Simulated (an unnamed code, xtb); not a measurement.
# Isomers of C5H3ClO in order of energy

5 gas-phase structures of C5H3ClO, from a drawn sample of its isomers (lower ones may exist). Each was relaxed with GFN2-xTB; where two conformers were screened, the lower at r2SCAN-D4/def2-SVP is listed:

A. `C#CCC(Cl)=C=O`, a singlet
B. `C#CC(=O)/C=C\Cl`, a singlet
C. `C#CC1=C(Cl)OC1`, a singlet
D. `C=CC1=C(Cl)C1=O`, a singlet
E. `O=C=C1C=C[C@@H]1Cl`, a singlet

Q: Make a reasoned guess at their ranking by r2SCAN-D4/def2-SVP single-point energy.

A: Calculated order at r2SCAN-D4/def2-SVP: E (0.0), D (15.2), B (46.0), A (77.3), C (112.8) kJ/mol.

Energies above the lowest of each column, in kJ/mol; the last columns are at B3LYP/def2-SVP geometries and were run for some of them only (a dash: not run or not comparable):

```json
{"structure": "E", "GFN2-xTB": "0.0", "HF/STO-3G": "0.0", "r2SCAN-D4/def2-SVP": "0.0", "B3LYP/def2-SVP": "0.0", "CCSD(T)/def2-SVP + ΔMP2/def2-TZVPP": "0.0"}
{"structure": "D", "GFN2-xTB": "54.8", "HF/STO-3G": "98.9", "r2SCAN-D4/def2-SVP": "15.2", "B3LYP/def2-SVP": "14.2", "CCSD(T)/def2-SVP + ΔMP2/def2-TZVPP": "24.6"}
{"structure": "B", "GFN2-xTB": "69.4", "HF/STO-3G": "62.4", "r2SCAN-D4/def2-SVP": "46.0", "B3LYP/def2-SVP": "27.1", "CCSD(T)/def2-SVP + ΔMP2/def2-TZVPP": "15.4"}
{"structure": "A", "GFN2-xTB": "56.5", "HF/STO-3G": "64.1", "r2SCAN-D4/def2-SVP": "77.3", "B3LYP/def2-SVP": "57.4", "CCSD(T)/def2-SVP + ΔMP2/def2-TZVPP": "–"}
{"structure": "C", "GFN2-xTB": "68.0", "HF/STO-3G": "40.8", "r2SCAN-D4/def2-SVP": "112.8", "B3LYP/def2-SVP": "–", "CCSD(T)/def2-SVP + ΔMP2/def2-TZVPP": "–"}
```

Every level run on E puts it lowest or level with the lowest. CCSD(T)/def2-SVP + ΔMP2/def2-TZVPP orders those it was run on as E (0.0), B (15.4), D (24.6) kJ/mol. Some further structures that were screened fall inside this span and aren't listed. Flexible structures stand in one conformer each, not always the lowest. Frequencies (GFN2-xTB) were run for B, D, E alone. ΔMP2 is the change of the MP2 energy from the smaller to the larger basis.

Over these structures GFN2-xTB departs from r2SCAN-D4/def2-SVP by 25.8 kJ/mol on average once a common shift is removed. The r2SCAN-D4/def2-SVP energy: about 2.4 s on a shared host (unnamed code).

Hardware for the timed runs behind this: 2 threads of Arm Neoverse V1. The machines were shared, and the unnamed code was a development build.
